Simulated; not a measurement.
## Ligand exchange: C2H5FSn + C3H7N → C2H7NSn + C3H5F

Gas-phase species: C2H5FSn `C[CH2][Sn][F]`, singlet; C3H7N (cyclopropylamine) `NC1CC1`, singlet; C2H7NSn `C[CH2][Sn][NH2]`, singlet; C3H5F `FC1CC1`, singlet. The partners trade F for NH2: Sn–F and C–NH2 bonds give way to Sn–NH2 and C–F.

Shapes, held fixed at every level: PBE0-D4/def2-TZVP. Flexible molecules stand in one conformer, not always the lowest. Programs: an electronic-structure code. The zero-point and thermal change to 298 K, harmonic and unscaled (PBE0-D4/def2-TZVP), is -3.6 kJ/mol.

```csv
level,kind,ΔH(298 K) (kJ/mol),less CCSD(T)/def2-TZVPP
HF/def2-TZVPP,Hartree–Fock,+75.6,+7.2
r2SCAN-D4/def2-TZVPP,meta-GGA,+70.8,+2.4
B3LYP-D4/def2-TZVPP,global hybrid,+72.9,+4.5
wB97X-V/def2-TZVPP,range-separated hybrid,+76.3,+7.9
MP2/def2-SVP,perturbation theory,+79.7,+11.3
CCSD/def2-SVP,coupled cluster or CI,+77.4,+9.0
CCSD/def2-TZVPP,coupled cluster or CI,+70.4,+2.0
CCSD(T)/def2-TZVPP,coupled cluster or CI,+68.4,0.0
```

The highest level, CCSD(T)/def2-TZVPP, gives ΔH(298 K) = +68.4 kJ/mol; the levels span +68.4 to +79.7. The column of differences is taken from that level and isn't an error. No measured value is set beside it here. For atoms past krypton def2 sets carry core potentials with scalar relativity. Outer-core shells of Sn are correlated, in sets that cover them unevenly.

Time and hardware: 24 timed runs behind this (inputs of 9 to 11 atoms) took 1.7 s to 3 min of wall time each (median 5.7 s), on 2 to 4 threads of Arm Neoverse V1 or Arm Neoverse V2 (where recorded). Some hosts were shared, so the times are rough. The program was a development build.
